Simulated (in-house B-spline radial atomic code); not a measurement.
**Ionising Po II (Po+) with different functionals**

Computed with a B-spline radial code for spherical atoms: four-component Dirac-Coulomb Hamiltonian, Fermi nucleus of rms radius 5.5628 fm, spin-restricted, spherical fractional occupations for the functionals, and exact exchange of hybrids averaged over the configuration. The ionisation energy is the difference of two self-consistent energies, [Xe] 4f14 5d10 6s2 6p3 → [Xe] 4f14 5d10 6s2 6p2, without Breit or QED terms; ε is the level of the shell that loses the electron (mean over j). The electron is taken from both j subshells in proportion to 2j + 1, so the result is a j average, not the step between ground levels.

```csv
method,rung,ΔSCF (eV),-ε(6p) (eV)
B97-1,global hybrid,?,?
PBE0,global hybrid,?,?
LC-wPBE,range-separated hybrid,17.31,16.96
HSE06,range-separated hybrid,17.25,13.91
```

Problem. What does B97-1 give?

Solution. ΔSCF 17.14 eV, and -ε(6p) = 14.03 eV.

Problem. What does PBE0 give?

Solution. ΔSCF 17.25 eV, and -ε(6p) = 14.31 eV.

Problem. Among the functionals, which spreads more, the ΔSCF values or the orbital energies?

Solution. The orbital energies: ΔSCF values span about 0.16 eV and the orbital energies 3.05 eV; here energy differences depend much less on the functional than eigenvalues do.

Problem. How do they compare with the NIST value?

Solution. NIST lists 19 eV ± 1.7 (semi-empirical, ground level to ground level). Errors run from -2.16 to -1.99 eV; all lie within about twice that uncertainty, so the table can't rank the methods.

Time and hardware: 4 timed runs behind this needed 5.6 to 31 s of wall time each, on one thread (processor not recorded).
